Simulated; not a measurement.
The numbers below are computed, except where a source is named.
Species: the lawrencium ion Lr+. Configuration: [Xe] 4f14 5d10 5f14 6p6 7s2 6d2 (not the ground configuration).

Level of theory: Dirac Kohn-Sham, LDA (Slater exchange, Perdew-Wang correlation), spin-unpolarised, spherical densities, point nucleus; open shells are shared between the two j in proportion to 2j + 1 (a radial shooting solver on a logarithmic mesh with Libxc functionals).

Energy parts (eV):
| part | energy |
|---|---|
| total | -1027544.08 |
| kinetic | 1365833.19 |
| electron-nucleus | -2752406.70 |
| Hartree | 374704.99 |
| exchange-correlation | -15675.57 |

Orbitals (lengths in bohr, moments of r in powers of bohr; <r^-3> diverges for s and p1/2):
orbital	occ.	eigenvalue (eV)	<1/r>	<r^-3>	<r>	<r^4>	small-component weight
1s1/2	2	-153756.0	154.7	-	0.01139	1.036e-07	1.68e-01
2s1/2	2	-30050.90	40.18	-	0.04692	0.00001319	4.05e-02
2p1/2	2	-29061.02	39.95	-	0.03732	7.266e-06	4.06e-02
2p3/2	4	-22221.71	26.01	53670	0.04919	0.00001721	3.25e-02
3s1/2	2	-7857.386	14.33	-	0.1231	0.0004706	1.41e-02
3p1/2	2	-7411.557	14.18	-	0.1149	0.0003909	1.41e-02
3p3/2	4	-5789.415	10.47	14000	0.1361	0.0007296	1.16e-02
3d3/2	4	-5123.838	10.38	2522	0.1165	0.0004478	1.15e-02
3d5/2	6	-4820.474	9.733	1800	0.1226	0.0005297	1.10e-02
4s1/2	2	-2139.119	6.129	-	0.2652	0.009076	5.34e-03
4p1/2	2	-1932.799	6.001	-	0.2620	0.008994	5.23e-03
4p3/2	4	-1486.382	4.728	3928	0.3021	0.01557	4.29e-03
4d3/2	4	-1171.596	4.560	680.9	0.2949	0.01531	4.08e-03
4d5/2	6	-1094.044	4.331	470.4	0.3061	0.01762	3.87e-03
4f5/2	6	-678.7989	4.102	123.8	0.2874	0.01577	3.52e-03
4f7/2	8	-656.8764	4.017	113.9	0.2927	0.01685	3.44e-03
5s1/2	2	-514.3453	2.799	-	0.5347	0.1430	1.91e-03
5p1/2	2	-427.9199	2.679	-	0.5493	0.1633	1.80e-03
5p3/2	4	-308.5862	2.185	1041	0.6328	0.2877	1.43e-03
5d3/2	4	-184.9875	1.968	156.6	0.6860	0.4266	1.20e-03
5d5/2	6	-167.5620	1.874	105.8	0.7137	0.5012	1.12e-03
5f5/2	6	-29.6736	1.397	16.50	0.9452	2.221	6.63e-04
5f7/2	8	-26.8898	1.357	14.72	0.9732	2.551	6.31e-04
6s1/2	0	-86.6753	1.178	-	1.157	3.193	4.83e-04
6p1/2	2	-59.7639	1.057	-	1.272	4.863	3.97e-04
6p3/2	4	-39.6861	0.8482	163.3	1.528	10.35	2.75e-04
6d3/2	0.8	-11.8713	0.5744	12.07	2.231	58.68	1.24e-04
6d5/2	1.2	-10.5892	0.5360	7.558	2.381	76.53	1.08e-04
7s1/2	2	-13.2570	0.4264	-	2.968	144.1	7.14e-05
7p1/2	0	-8.2623	0.3466	-	3.612	327.4	4.67e-05
7p3/2	0	-6.2867	0.2882	16.65	4.304	649.4	3.38e-05

The highest occupied level is 6d5/2 at -10.589 eV. The configuration is held as typed, so some empty levels lie below it. Summed over all electrons, <r^2> = 74.17 bohr^2, which gives a Langevin (diamagnetic) susceptibility term of -58.7 x 10^-6 cm^3/mol. The density falls to 0.001 e/bohr^3 at r = 4.57 bohr.

Cost: the calculation behind this needed 0.22 s (wall time) on one thread (processor not recorded).
